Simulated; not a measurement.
Species: the europium ion Eu19+. Configuration: [Kr] 4d8.

Method: Dirac Kohn-Sham, BLYP, spin-unpolarised, spherical densities, finite nucleus; open shells fill j = l - 1/2 first; Fermi nuclear charge, rms radius 5.1115 fm; computed with a radial shooting solver on a logarithmic mesh with Libxc functionals.

Energy parts (eV):
total: -291673.99
kinetic: 317451.69
electron-nucleus: -693760.13
Hartree: 90783.34
exchange-correlation: -6148.90

Orbitals (lengths in bohr, moments of r in powers of bohr; <r^-3> diverges for s and p1/2; r(90%) holds 90 % of the orbital's charge):
orbital  occ.  eigenvalue (eV)      <r>  <r^-3>  r(90%)
1s1/2       2        -48808.34  0.02232       -  0.0403
2s1/2       2        -8421.357  0.09460       -   0.147
2p1/2       2        -8015.248  0.07907       -   0.130
2p3/2       4        -7367.098  0.08580    9387   0.139
3s1/2       2        -2233.048   0.2486       -   0.365
3p1/2       2        -2057.943   0.2382       -   0.358
3p3/2       4        -1925.141   0.2509    1987   0.375
3d3/2       4        -1622.325   0.2228   332.3   0.347
3d5/2       6        -1593.420   0.2267   296.7   0.353
4s1/2       2        -799.3369   0.5424       -   0.773
4p1/2       2        -729.7968   0.5488       -   0.790
4p3/2       4        -696.4073   0.5720   505.0   0.822
4d3/2       4        -580.6084   0.5835   77.13   0.858
4d5/2       4        -573.9968   0.5905   68.48   0.868
5s1/2       0        -394.5476    1.035       -    1.44
5p1/2       0        -366.3504    1.069       -    1.50
5p3/2       0        -355.5283    1.103   165.5    1.54

The highest occupied level is 4d5/2 at -574.00 eV. The density falls to 0.001 e/bohr^3 at r = 1.55 bohr. The electron density at the nucleus is 5.792e+05 e/bohr^3. Summed over all electrons, <r^2> = 7.217 bohr^2, which gives a Langevin (diamagnetic) susceptibility term of -5.72 x 10^-6 cm^3/mol. For comparison, the ionisation energy in NIST's Atomic Spectra Database is 590 eV (theoretical). In exact Kohn-Sham theory the highest level is minus the ionisation energy, but local and semilocal functionals leave it too shallow, through self-interaction and a potential that decays too fast; potentials with the right tail come closer.

Beside tabulated values, note that spin-unpolarised runs miss the spin-polarisation part of the exchange energy of open shells.

Time and hardware: the run behind this took 0.1 s (wall time) on one thread (processor not recorded).
